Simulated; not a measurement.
Reaction (formal exchange of groups at a B–N bond): `B/N=C(/F)S` + `[SiH3][InH2]` → `B[SiH2][InH2]` + `N=C(F)S`

Computed with an electronic-structure code on PBE0-D4/def2-TZVP structures; ΔE is electronic, products minus reactants. CCSD(T)/CBS is the MP2 limit (def2-TZVPP, def2-QZVPP) plus CCSD(T) − MP2 in def2-TZVPP, frozen cores. Functionals use def2-TZVPP. B3LYP here is the variant with VWN-RPA as its local correlation; programs differ in this. HSE06 is defined as in plane-wave codes. def2 core potentials past Kr. For In outer-core shells are correlated without core-valence functions, which leaves a few kJ/mol of doubt a bond. One conformer a species, not always the lowest.

```csv
level,ΔE (kcal/mol),difference from CCSD(T)/CBS
LDA (SPW92),22.9,-1.6
PBE-D4,23.2,-1.3
BLYP-D4,28.6,4.1
r2SCAN-D4,25.0,0.5
B97M-V,25.3,0.8
PBE0-D4,25.0,0.5
r2SCANh-D4,25.5,1.0
r2SCAN0-D4,26.2,1.7
HSE06-D4,24.9,0.4
BHLYP-D4,32.0,7.5
CAM-B3LYP-D4,31.7,7.2
ωB97X-V,28.6,4.1
B2PLYP,28.9,4.4
PBE-QIDH,25.7,1.2
PBE,23.8,-0.7
revPBE,24.5,0.0
BLYP,29.9,5.4
r2SCAN,25.0,0.5
PBE0,25.4,0.9
B3LYP,30.8,6.3
r2SCANh,25.6,1.1
r2SCAN0,26.3,1.8
HSE06,25.4,0.9
CAM-B3LYP,32.2,7.7
LC-ωPBE,28.4,3.9
RPA@PBE/def2-TZVPP,24.4,-0.1
HF/def2-SVP,42.3,17.8
MP2/def2-SVP,31.5,7.0
CCSD/def2-SVP,32.4,7.9
CCSD(T)/def2-SVP,31.0,6.5
HF/def2-TZVPP,38.7,14.2
MP2/def2-TZVPP,25.0,0.5
SCS-MP2/def2-TZVPP,27.5,3.0
CCSD/def2-TZVPP,27.2,2.7
CCSD(T)/def2-TZVPP,25.1,0.6
HF/def2-QZVPP,38.7,14.2
SCS-MP2/def2-QZVPP,27.2,2.7
HF/CBS(def2),38.7,14.2
MP2/CBS(def2),24.3,-0.2
CCSD/CBS(def2),26.6,2.1
CCSD(T)/CBS,24.5,0
```

Largest T1 diagnostic among the species: 0.015.

From r2SCAN to r2SCAN0 (25 % exact exchange), in def2-TZVPP and without D4, ΔE moves by +1.3 kcal/mol. In def2-TZVPP, CCSD(T) changes the Hartree–Fock value by −13.5 kcal/mol (the triples alone add −2.1 kcal/mol) and MP2 changes it by −13.7 kcal/mol.

CCSD(T)/CBS has its own doubt, a few kJ/mol and more with outer-core shells, so smaller differences from it don't rank the levels.

Wall-clock times of runs on species here (6 to 9 atoms): BLYP-D4/def2-TZVPP single point (4 runs), 1.3 to 2.9 s each; PBE0-D4/def2-TZVPP single point (4 runs), 1.1 to 3.2 s each; CAM-B3LYP-D4/def2-TZVPP single point (4 runs), 1.4 to 3.8 s each; r2SCANh-D4/def2-TZVPP single point (4 runs), 1.9 to 5.5 s each; MP2/def2-QZVPP single point (4 runs), 6.5 to 17 s each; PBE0-D4/def2-TZVP vibrational analysis (4 runs), 33 s to 2 min each. They ran on 2 threads of Arm Neoverse V2 (where recorded). Some hosts were shared, so the times are rough. The program was a development build.
